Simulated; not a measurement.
C7H5Cl3Ti⁺, that is Ti(C5H4CCH)Cl3 with one electron fewer. Total charge 1; doublet. Geometry PBE0-D4/def2-SVP, that of the neutral singlet.

```xyz
16

Ti   -0.2751   -0.8338    1.1214
C     0.3880    0.6785   -0.5410
C     1.3962    1.6235   -0.2181
C     2.2549    2.4380    0.0437
C    -1.0169    0.8451   -0.3478
C    -1.6521   -0.3541   -0.7206
C    -0.6557   -1.2695   -1.1534
C     0.5980   -0.6364   -1.0534
H     3.0177    3.1552    0.2860
H    -1.4911    1.7329    0.0641
H    -2.7168   -0.5656   -0.6391
H    -0.8286   -2.3001   -1.4588
H     1.5684   -1.0749   -1.2734
Cl    1.7063   -1.6616    1.5945
Cl   -1.6786   -2.4569    1.6162
Cl   -0.6147    0.6796    2.6796
```

Estimate the α-spin orbital energies around the gap (eV) with PBE-D4/def2-TZVP, r2SCANh-D4/def2-TZVP, PBE0-D4/def2-TZVP.


| orbital | PBE-D4/def2-TZVP | r2SCANh-D4/def2-TZVP | PBE0-D4/def2-TZVP |
| --- | --- | --- | --- |
| HOMO−5 | -12.63 | -13.41 | -13.93 |
| HOMO−4 | -12.26 | -13.17 | -13.76 |
| HOMO−3 | -12.15 | -12.98 | -13.47 |
| HOMO−2 | -11.66 | -12.37 | -12.83 |
| HOMO−1 | -11.43 | -12.21 | -12.62 |
| HOMO | -11.22 | -11.89 | -12.35 |
| LUMO | -8.33 | -8.00 | -7.50 |
| LUMO+1 | -8.22 | -7.85 | -7.34 |
| LUMO+2 | -8.05 | -7.63 | -7.10 |
| LUMO+3 | -6.92 | -6.60 | -6.12 |
| LUMO+4 | -6.72 | -6.38 | -5.91 |
| LUMO+5 | -6.28 | -5.87 | -5.40 |
| β HOMO | -11.13 | -11.79 | -12.23 |
| β LUMO | -10.96 | -10.78 | -10.52 |

Wall time of the runs with 16 atoms in the input: PBE-D4/def2-TZVP single point, 22 s; PBE0-D4/def2-TZVP single point, 58 s; r2SCANh-D4/def2-TZVP single point, 68 s. They ran on 4 threads of Arm Neoverse V2. Launch command: `dft run in.yaml --threads 4 --pin off --events-out ev --progress --plain --max-ram 6963MiB`. Each time covers all that its run computed. The hosts were shared, and the program was a development build.
